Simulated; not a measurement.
All-electron atom: the fermium ion Fm4+ in [Rn] 5f10. Method: scalar-relativistic Kohn-Sham, exchange-only LDA, spin-polarised, spherical densities, point nucleus; open shells are filled with parallel spins first (spin-orbit coupling, left out, can overturn this in heavy ions); computed with a radial shooting solver on a logarithmic mesh with Libxc functionals.

Normalised radial functions P(r) = r R(r), r in bohr:

r           6p up  6p down
0.002269   0.0117   0.0116
0.003075   0.0186   0.0183
0.004168   0.0293   0.0288
0.005604   0.0448   0.0441
0.007595   0.0677   0.0666
0.01029    0.0986   0.0970
0.01395    0.1359   0.1336
0.01891    0.1720   0.1692
0.02562    0.1898   0.1867
0.03445    0.1630   0.1604
0.04669    0.0645   0.0635
0.06327   -0.0982  -0.0967
0.08575   -0.2411  -0.2371
0.1162    -0.2145  -0.2110
0.1562     0.0397   0.0392
0.2118     0.3284   0.3230
0.287      0.2543   0.2500
0.3889    -0.2234  -0.2201
0.5271    -0.5238  -0.5149
0.7087    -0.1546  -0.1514
0.9605     0.5841   0.5750
1.302      0.9720   0.9629
1.764      0.7926   0.7974
2.391      0.3844   0.3962
3.215      0.1104   0.1175
4.357      0.0153   0.0170
5.904      0.0009   0.0010

6p up: eigenvalue -67.035 eV, 4 radial nodes at r = 0.0532, 0.151, 0.342, 0.757 bohr, <r> = 1.50 bohr, 90 % of the charge inside 2.15 bohr. 6p down: eigenvalue -65.305 eV, 4 radial nodes at r = 0.0532, 0.151, 0.342, 0.757 bohr, <r> = 1.52 bohr, 90 % of the charge inside 2.17 bohr.

The calculation behind this needed 0.43 s of wall time on one thread (processor not recorded).
